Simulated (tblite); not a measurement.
Species: C₇H₈NS (doublet state).
SMILES with atom numbers: `[NH2:1][CH2:2][c:3]1[cH:4][cH:5][cH:6][c:7]([S:8])[cH:9]1` (hydrogens: H10, H11 on N1; H12, H13 on C2; H14 on C4; H15 on C5; H16 on C6; H17 on C9)

Structure used (GFN2-xTB), in Å, numbered top down from 1:
```
atom  x, y, z in Å
N1    -2.6934   -0.2268    0.5231
C2    -1.6975   -0.6783   -0.4363
C3    -0.2967   -0.2329   -0.0810
C4     0.1521    1.0334   -0.4539
C5     1.4113    1.4749   -0.0745
C6     2.2335    0.6705    0.6855
C7     1.7948   -0.6012    1.0730
S8     2.8058   -1.6211    2.0214
C9     0.5239   -1.0401    0.6843
H10   -2.5031   -0.6104    1.4425
H11   -2.6827    0.7849    0.5962
H12   -1.7485   -1.7689   -0.4780
H13   -1.9795   -0.2791   -1.4145
H14   -0.4863    1.6704   -1.0496
H15    1.7506    2.4553   -0.3753
H16    3.2132    1.0050    0.9899
H17    0.1956   -2.0236    0.9868
```

Calculated harmonic vibrations of the isolated species, GFN2-xTB (tblite), most abundant isotopes, no scaling. This tight-binding method is rough: wavenumbers can miss measured ones by several per cent, in bad cases by 10 to 20. One conformer, not necessarily the lowest. Open shells enter through the occupations alone, without spin polarisation, and single modes of such species can be off by tens of per cent.

Harmonic wavenumbers (cm⁻¹): 29.6, 117.1, 162.1, 203.9, 281.7, 292.7, 384.6, 394.7, 409.7, 492.7, 580.2, 652.7, 682.0, 780.9, 863.5, 865.5, 887.2, 890.4, 921.7, 940.6, 982.3, 1083.2, 1093.4, 1099.8, 1129.0, 1183.7, 1202.8, 1260.9, 1294.7, 1301.3, 1319.5, 1400.4, 1437.5, 1472.4, 1542.9, 1559.7, 1562.7, 2962.9, 2976.1, 3074.1, 3085.1, 3088.5, 3101.2, 3389.6, 3421.9.

A = 2575, B = 880.2, C = 691.6 MHz; mass 138.038 u (most abundant isotopes); point group C1, symmetry number 1; spin multiplicity 2.

Q: Zero-point energy?

A: ½Σν̃ = 28930 cm⁻¹ = 346.07 kJ/mol.

Q: Give the ideal-gas entropy at 400 K and 1 bar in the rigid-rotor, harmonic-oscillator model (classical rotation).

A: Translation 176.42, rotation 127.96, vibration 134.76, spin (R ln 2) 5.76: S = 444.9 J/(mol K).

Q: And Cp and H(400 K) − H(0)?

A: Cp = 183.60 J/(mol K), of which vibrations give 150.34 (their classical limit is 45 R = 374.2); H(400 K) − H(0) = 42.08 kJ/mol without the zero-point energy, 28.77 from vibrations.

Q: How do the functions run with temperature in this model?

A: 
| T (K) | S (J/(mol K)) | Cp (J/(mol K)) | H − H(0) (kJ/mol) | G − H(0) (kJ/mol) | ln q(vib) |
| --- | --- | --- | --- | --- | --- |
| 50 | 252.8 | 47.5 | 2.00 | -10.64 | 0.60 |
| 100 | 291.2 | 65.8 | 4.83 | -24.30 | 1.46 |
| 298.15 | 397.0 | 143.4 | 25.38 | -92.99 | 5.39 |
| 373.15 | 432.5 | 173.5 | 37.28 | -124.10 | 6.98 |
| 500 | 489.6 | 217.0 | 62.16 | -182.63 | 9.74 |
| 750 | 589.6 | 275.2 | 124.32 | -317.88 | 15.16 |
| 1000 | 674.1 | 311.3 | 197.96 | -476.13 | 20.30 |

q(vib) and H(0) count from the zero-point level.

Q: What must be added to the electronic energy to get the Gibbs energy at 400 K and 1 bar?

A: ZPE + [H(400 K) − H(0)] − T·S = 346.07 + 42.08 − 177.96 = 210.19 kJ/mol.

Q: Which modes carry the vibrational entropy at 400 K?

A: 29.6 cm⁻¹: 26.94; 117.1 cm⁻¹: 15.56; 162.1 cm⁻¹: 12.92; 203.9 cm⁻¹: 11.08; 281.7 cm⁻¹: 8.55; 292.7 cm⁻¹: 8.26 J/(mol K); the other 39 give 51.45 together.

Hindered rotation and anharmonicity are outside this model. Other conformers, if any are populated, would add a mixing term that is left out. The structure is chiral; the term R ln 2 for an equal mix with its mirror image is left out.

Cost: the GFN2-xTB harmonic vibrations run behind this (17 atoms in its input) took 0.65 s of wall time on one thread of Arm Neoverse V2. The host was shared with other jobs, which can slow a run.
